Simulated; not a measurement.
The numbers below are computed, except where a source is named.
Numerical settings for the thorium ion Th+, [Rn] 6d1 7s2. Code: a radial shooting solver on a logarithmic mesh with Libxc functionals. Model: scalar-relativistic Kohn-Sham, r2SCAN, spin-polarised, spherical densities, finite nucleus; open shells are filled with parallel spins first (spin-orbit coupling, left out, can overturn this in heavy ions); meta-GGA in the generalised Kohn-Sham scheme; Fermi nuclear charge, rms radius 5.7848 fm. The defaults (mesh step 0.008 in ln r, mesh end at 40 bohr or more with all orbitals vanishing there, Anderson mixing 0.5 over 9 steps, residual threshold near 1e-9 with the energy settled to 1e-9 hartree or 1e-11 of itself, here a cap of 97 iterations) give E = -26436.388 hartree and 6d at -9.785 eV in 11 iterations. Run on one thread of a shared host, so times are rough (Arm Neoverse V1): 0.31 s of CPU time, 0.31 s wall, 11 iterations on 2398 mesh points. Changes against that run (0 stands for a change within the tolerance of the run):

setting,iterations,converged,E (mhartree),e(6d) (meV),CPU (s)
mesh step in ln r 0.05,12,yes,+4.8,+0.136,0.07
mesh step in ln r 0.08,2,no,diverged,-,0.03
mesh step in ln r 0.003,13,yes,0,+0.00478,0.88
mesh end (bohr) 5,11,yes,+293,+3.31e+03,0.28
mesh end (bohr) 12,11,yes,+0.0211,+1.47,0.29
residual threshold 0.01,9,yes,+0.00323,+1.63,0.26
residual threshold 1e-05,11,yes,0,0,0.31
mixing 2.5,13,yes,0,+0.0279,0.35
"linear mixing, mixing 0.5",22,yes,+0.00181,+0.108,0.51
"linear mixing, mixing 0.05",97,no,+10.9,-8.53,2.2
mixing history 2,13,yes,0,+0.18,0.34
iteration cap 3,3,no,+287,-301,0.11

Settings that end as converged yet miss the energy by more than 1 mhartree: mesh step in ln r 0.05 (+0.0048 hartree); mesh end (bohr) 5 (+0.293 hartree). A mesh that ends early acts as a hard wall.
